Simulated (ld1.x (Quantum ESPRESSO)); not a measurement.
Pseudopotential generation for phosphorus (P): RRKJ, PBE, non-relativistic.

phosphorus (P), norm-conserving RRKJ (Kleinman–Bylander form), made with ld1.x (Quantum ESPRESSO) 7.5 (PBE, non-relativistic). Core [Ne], reference 3s2 3p2 (charge +1). Waves: 3s (bound): rc 1.25 bohr; 3p (bound): rc 1.80 bohr. Local part: all-electron potential smoothed inside 1.75 bohr (lloc = -1). Core correction: none. rho0 = 0.01.

All-electron outer shells of the reference configuration (PBE, non-relativistic, ld1.x):

| shell | level (eV) | outermost node (bohr) | outermost maximum (bohr) |
| --- | --- | --- | --- |
| 3s | -23.21 | 0.66 | 1.56 |
| 3p | -14.23 | 0.64 | 1.76 |

(1) Does the generator finish with these settings?

Answers

(1) No. ld1.x (Quantum ESPRESSO) 7.5 stopped with "compute_chi: n is too large": the Bessel-function wave could not be built (negative determinant in compute_phi), and the routine for χ then failed on it.

The run behind this lasted 0.07 s of wall time on one thread (processor not recorded).
